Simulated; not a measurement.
One geometry of the cluster Si₆C₃, several levels of theory.

```yaml
crystal:
  periodic: [false, false, false]
  atoms:
    - {symbol: Si, position_ang: [-1.611558, -1.429700, -0.921593]}
    - {symbol: Si, position_ang: [-0.944689, 2.065298, -0.575659]}
    - {symbol: Si, position_ang: [0.587922, -0.326668, 2.212810]}
    - {symbol: Si, position_ang: [0.820925, -1.992710, 0.372571]}
    - {symbol: Si, position_ang: [1.481738, 1.445333, 0.701690]}
    - {symbol: Si, position_ang: [0.030161, 0.191398, -1.994847]}
    - {symbol: C, position_ang: [-0.236236, -0.010254, 0.569366]}
    - {symbol: C, position_ang: [1.239226, -0.238645, -0.006497]}
    - {symbol: C, position_ang: [-1.367479, 0.295948, -0.357842]}
basis:
  gaussian: {orbitals: def2-TZVP, initial_orbitals: start.molden}
hamiltonian: {xc: pbe}
correlation: {method: rpa}
scf: {omitted_lower_state_checks: [starts]}
```

The file start.molden holds the orbitals of an earlier run on this structure, at another level or in another basis.

```sh
$ dft run in.yaml --threads 4 --pin off --events-out ev --progress --plain --max-ram 4787MiB
```

It prints (some lines left out):

```
Functional definition: PBE
1918 factors; integrals over basis functions are off by at most 9.3e-4 eV
mean field evaluation 1: about -50345.4629 eV, gradient 1.6e1 eV
mean field evaluation 2: about -50345.6585 eV, gradient 2.8e-1 eV
mean field evaluation 4: about -50345.6376 eV, gradient 1.8e-3 eV
mean field evaluation 8: about -50345.6376 eV, gradient 1.9e-6 eV
mean field -50345.63761124 eV, -1850.1680567141 hartree, gradient 2.5e-6 eV, S^2 0.000000; 0 other end points of the search recorded, 0 dependent functions left out
33 core orbitals not correlated: weight in the atoms' cores, before any rotation towards them, 1.000 or more for the frozen orbitals, at most 0.000 for the correlated occupied ones
reference -50255.68578059 eV, -1846.8623879093 hartree; 18, 18 occupied and 264, 264 virtual orbitals, 1918 factors
Total energy: -50304.97959907 eV, -1848.6739023259 hartree
Checks for a lower state left out: starts
```

Hardware: 4 threads of Arm Neoverse V1 on a shared host. Wall time 20 s, peak host memory 1.2 GiB.

Geometry: B3LYP-D4/def2-SVP.

Correlated methods freeze 33 core orbitals. The structure comes from a short search, and lower isomers may exist.
